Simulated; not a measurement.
Polarisabilities and homonuclear dispersion coefficients (atomic units). Calculated with a radial shooting solver on a logarithmic mesh with Libxc functionals: scalar-relativistic Kohn-Sham, LDA (Slater exchange, Perdew-Wang correlation), spin-polarised, spherical densities, finite nucleus; open shells are filled with parallel spins first (spin-orbit coupling, left out, can overturn this in heavy ions); Fermi nuclear charge, rms radius of each element as measured or else 0.836 A^(1/3) + 0.57 fm. Response by self-consistent Sternheimer equations with the Hartree and adiabatic LDA kernel, the relativistic mass of each level held fixed and spin-orbit coupling left out. For heavy and open-shell atoms this level of theory can miss by tens of per cent. "Uncoupled" leaves out the induced potential. Quadrupole and octupole values are given only where no p, d or f shell is open.

| species | configuration | alpha1 (bohr^3) | alpha1, uncoupled | alpha2 (bohr^5) | alpha3 (bohr^7) | C6 | C8 | recommended alpha1 |
|---|---|---|---|---|---|---|---|---|
| Pt2+ | [Xe] 4f14 5d8 | 9.726 | 15.75 | - | - | 64.06 | - | - |
| Tl+ | [Hg] | 19.33 | 38.69 | 89.20 | 936.8 | 155.7 | 3931 | - |
| Br+ | [Ar] 3d10 4s2 4p4 | 12.58 | 19.46 | - | - | 78.22 | - | - |
| Er | [Xe] 4f12 6s2 | 134.7 | 256.9 | - | - | 1885 | - | 150 +/- 10 |
| Cr3+ | [Ar] 3d3 | 2.209 | 2.853 | - | - | 5.609 | - | - |
| As2+ | [Ar] 3d10 4s2 4p1 | 9.827 | 16.03 | - | - | 42.89 | - | - |
| Lr | [Rn] 5f14 7s2 7p1 | 169.4 | 160.1 | - | - | 2520 | - | 320 +/- 20 |

Recommended values: Schwerdtfeger and Nagle, table of static dipole polarisabilities (2023 update), measured or computed.

Time and hardware: 7 timed runs behind this took 0.52 to 4.2 s of wall time each (median 1.6 s), on one thread (processor not recorded).
